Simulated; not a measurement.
The gradient vanishes at this geometry of CH4OSi.

```xyz
7

C      1.1403    -0.0577     0.1398
O      1.7472     0.9001     0.5812
Si    -0.7887     0.0126    -0.1070
H      1.7015    -0.9965    -0.1292
H     -1.3023    -1.2784    -0.6608
H     -1.0886     1.1333    -1.0473
H     -1.4093     0.2867     1.2233
```
Charge 0, spin multiplicity 1.

Task: A frequency calculation with PBE/def2-TZVP, restricted follows. What does it show?

Result: First-order saddle, 68i cm⁻¹. Vibrational wavenumbers (cm⁻¹): 68i, 255, 461, 524, 703, 855 (the lowest ones). The lowest imaginary mode moves mainly H7, H6, H5, H4. Stepping along it and relaxing lowers the energy by 1.31 kJ/mol: the bonds are kept (that point against this one: another conformation, H–Si–C–O torsions 0/122° against 59/180°), and the point group is then Cs (minimum). Another start of this set ends 133.6 kJ/mol lower than the final point (C[SiH]=O; Cs).
